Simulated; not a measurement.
Total energies of AlCl2(CN) (AlCNCl₂) from the program at r2SCAN-D4/def2-TZVPD, gas phase (1 Eh = 27.2114 eV = 2625.5 kJ/mol). The reference geometry is relaxed at r2SCAN-D4/def2-SVP.

| state | geometry | energy (Eh) |
| --- | --- | --- |
| charge 0 singlet | reference | -1255.76577 |
| charge -1 doublet | reference | -1255.79735 |
| free Al atom (doublet) | – | -242.33061 |
| free Cl atom (doublet) | – | -460.11735 |
| free C atom (triplet) | – | -37.83299 |
| free N atom (quartet) | – | -54.58108 |

(1) Work out the vertical electron affinity, to the doublet.

(2) What is the binding energy per atom against free atoms?

(1) E(charge 0 singlet) − E(charge -1 doublet) = -1255.76577 − (-1255.79735) = 0.03158 Eh = 0.86 eV.

(2) Atoms: 1 × (-242.33061) + 2 × (-460.11735) + 1 × (-37.83299) + 1 × (-54.58108) = -1254.97938 Eh. Binding: -1254.97938 − (-1255.76577) = 0.78639 Eh = 21.40 eV, or 4.28 eV for each of 5 atoms (no zero-point energy, no counterpoise term).

At r2SCAN-D4/def2-TZVPD the highest occupied level of the charge -1 doublet lies above zero (up to 1.47 eV). By energy differences its removal costs 0.86 eV (vertical, to the charge 0 singlet, at r2SCAN-D4/def2-TZVPD); a positive level beside a positive removal energy at the same level points to self-interaction error.

Run times: of two timed runs behind this (r2SCAN-D4/def2-TZVPD single point; inputs of 5 atoms), the shorter took 4.2 s of wall time and the longer 10 s, on 4 threads of Arm Neoverse V1. Launch command: `dft run in.yaml --threads 4 --pin off --events-out ev --progress --plain --max-ram 3916MiB`. The hosts were shared, so the times are rough. The program was a development build.
